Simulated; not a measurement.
Problem. Fl, 114 electrons, occupied as [Rn] 5f14 6d10 7s1 7p3 (a chosen configuration; the ground configuration is not known). Calculated with a radial shooting solver on a logarithmic mesh with Libxc functionals: Dirac Kohn-Sham, XLYP, spin-unpolarised, spherical densities, finite nucleus; open shells fill j = l - 1/2 first; Fermi nuclear charge, rms radius 6.1 fm (estimated from 0.836 A^(1/3) + 0.57 fm).

Spin-orbit splittings of the eigenvalues, e(l+1/2) - e(l-1/2), with zeta = 2 splitting/(2l+1) and mean radii in bohr:

shell  occ.  splitting (eV)  zeta (eV)  <r> j=l-1/2  <r> j=l+1/2
2p        6           12020       8011      0.02991      0.04369
3p        6               ?          ?      0.09523       0.1198
3d       10           486.0      194.4       0.1020       0.1085
4p        6           834.9      556.6       0.2170       0.2615
4d       10           132.1      52.82       0.2527       0.2643
4f       14           39.08      11.17       0.2434       0.2488
5p        6           242.1      161.4       0.4436       0.5302
5d       10           33.83      13.53       0.5583       0.5837
5f       14           7.373      2.107       0.6667       0.6825
6p        6           52.61      35.07       0.9398        1.166
6d       10           4.346      1.738        1.484        1.597
7p        3           4.122      2.748        2.699        3.999

Estimate the 3p splitting.

Solution. 2914 eV (zeta = 1943 eV).

Run time: the run behind this needed 0.21 s of wall time on one thread (processor not recorded).
